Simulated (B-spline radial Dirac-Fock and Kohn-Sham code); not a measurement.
How the levels of mendelevium move as electrons are removed

Model: Dirac-Fock energy differences between relaxed states, corrected for Breit and QED terms. Program: an atomic code on a B-spline grid. Each ion is free and in its tabulated ground configuration. No correlation.

Reference: Md⁶⁰⁺, [Kr] 4d5, with M1 (3s) 10810.8 eV, M2 (3p1/2) 10385.6 eV, M3 (3p3/2) 8896.6 eV, N2 (4p1/2) 4798.2 eV, N3 (4p3/2) 4306.4 eV, Lβ1 (L2-M4) 22659.9 eV. Shifts from it, in eV (a dash: the subshell is empty, belongs to an open shell averaged over j, or its hole state is left out as unreliable):

```
  ion      configuration  M1 (3s)  M2 (3p1/2)  M3 (3p3/2)  N2 (4p1/2)  N3 (4p3/2)     Lβ1
Md⁶¹⁺           [Kr] 4d4   +106.9      +108.1      +105.2       +85.2       +81.2  +12.74
Md⁶²⁺           [Kr] 4d3   +214.7      +217.1      +211.2      +170.9      +162.9  +25.77
Md⁶³⁺           [Kr] 4d2   +323.3      +327.0      +318.0      +257.2      +245.2  +39.06
Md⁶⁴⁺           [Kr] 4d1   +432.9      +437.9      +425.7      +344.1      +328.0  +52.63
Md⁶⁵⁺  [Ar] 3d10 4s2 4p6   +543.3      +549.6      +534.3      +431.6      +411.4  +66.48
Md⁶⁶⁺  [Ar] 3d10 4s2 4p5   +653.2      +660.2           –           –           –  +82.89
```

Over this range M1 (3s) moves by +653.2 eV and Lβ1 by +82.9 eV: a line is a difference of two levels that shift in the same direction.

Values without a named source are computed, but for edge energies of neutral atoms, which are taken from tables.
